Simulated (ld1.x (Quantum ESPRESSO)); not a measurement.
## lithium ultrasoft: all-electron and pseudo phase curves

```json
{"Element": "Li", "Generator": "ld1.x (Quantum ESPRESSO) 7.5", "Type": "ultrasoft", "Functional": "LDA (PZ)", "Relativity": "scalar-relativistic", "Frozen core": "[He]", "Valence charge": "1", "Reference configuration": "2s0 2p1", "Partial waves": "2s (bound, empty): rcut 1.90, rcutus 2.35 bohr; 2s channel at 0.4 Ry: rcut 1.90, rcutus 2.35 bohr; 2p (bound): rcut 4.20, rcutus 4.65 bohr; 2p channel at 4.1 Ry: rcut 4.20, rcutus 4.65 bohr; 3d channel at 0.1 Ry: rc 5.10 bohr", "Local potential": "the d channel", "Core correction": "Bessel-smoothed model core, default radius (core density twice the valence density)", "Augmentation charge": "PSQ, radius 1.90 bohr"}
```

The phase is arctan(r·u′/u) with u = r·R(r), unwrapped; energies in Ry, scanned from -2 to 5 Ry. A pole is an energy at which the radial function vanishes at the test radius. The pseudo phase is shifted by a multiple of π to meet the all-electron one at the reference energy, and phase errors are pseudo minus all-electron; the curves can meet again beyond the range given. Levels narrower than the energy grid can be missing from the lists of poles.

Problem. For each channel, where are the poles, and over which energies does the pseudopotential scatter like the atom?

Solution.

```
channel  radius (bohr)  reference energy (Ry)  poles, all-electron      poles, pseudo  unbroken range about the reference energy with phases within 0.05 rad  phase error 1 Ry above the reference energy (rad)
      s           5.52                  -0.25    -0.12, 1.12, 3.13  -0.12, 1.10, 3.05                                                             below -0.2                                             -0.002
      p           5.52                  -0.12     0.05, 1.10, 2.86   0.07, 2.19, 4.44                                                              below 0.1                                             +0.850
      d           5.52                   0.10     0.65, 2.12, 4.26   0.65, 2.21, 4.49                                                              below 1.1                                             +0.038
```

The ghost test of this file was not conclusive. Its overlap operator is not positive definite in a basis up to 400 Ry (lowest eigenvalue s -0.02), so the file is unfit for use: the generalised eigenproblem breaks down once the basis is large enough, and its test numbers describe a broken file.

Phases in the p channel:

```
E (Ry)  all-electron   pseudo
 -2.00         1.438    1.438
 -1.76         1.428    1.428
 -1.52         1.416    1.417
 -1.28         1.400    1.401
 -1.04         1.378    1.380
 -0.80         1.344    1.347
 -0.56         1.281    1.287
 -0.32         1.095    1.106
 -0.08        -1.078   -1.073
  0.16        -1.725   -1.666
  0.40        -2.250   -1.854
  0.64        -4.287   -2.246
  0.88        -4.611   -3.743
  1.12        -4.719   -4.386
  1.36        -4.803   -4.549
  1.60        -4.935   -4.623
  1.84        -5.631   -4.668
  2.08        -7.509   -4.700
  2.32        -7.726   -4.726
  2.56        -7.800   -4.750
  2.80        -7.845   -4.774
  3.04        -7.881   -4.803
  3.28        -7.922   -4.844
  3.52        -7.982   -4.913
  3.76        -8.129   -5.093
  4.00        -9.389   -6.374
  4.24       -10.723   -7.617
  4.48       -10.872   -7.908
  4.72       -10.928  -10.571
  4.96       -10.961  -10.844
```

Time and hardware: the run behind this needed 0.36 s (wall time) on one thread (processor not recorded).
